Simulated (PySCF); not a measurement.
**Working out the ionisation energy of Ti**

Ti [Ar] 3d2 4s2 (3F) → Ti⁺ [Ar] 3d2 4s1 (4F). All numbers are calculated (PySCF 2.14, the non-relativistic Hamiltonian (point nucleus), in def2-QZVPPD). Frozen: [Ne]. Energies in hartree (1 hartree = 27.21139 eV):

| part | Ti (lower) | Ti⁺ (upper) |
| --- | --- | --- |
| UHF | -848.413593 | -848.210600 |
| CCSD correlation | -0.339996 | -0.299007 |
| (T) | -0.011427 | -0.007340 |

**Question.** What does Hartree-Fock give?

**Answer.** (-848.210600) − (-848.413593) = 0.202993 hartree = 5.524 eV.

**Question.** What do CCSD and CCSD(T) give?

**Answer.** The CCSD correlation energies differ by 0.040989 hartree = 1.115 eV and the triples by 0.004087 hartree = 0.111 eV, so CCSD gives 6.639 eV and CCSD(T) 6.750 eV.

Measured between the centres of the two terms (NIST): 6.828 eV, so CCSD(T) (valence and next inner shell) is off by -0.078 eV.

The calculation is non-relativistic.

What remains against the reference includes basis incompleteness, the frozen core and higher excitations.
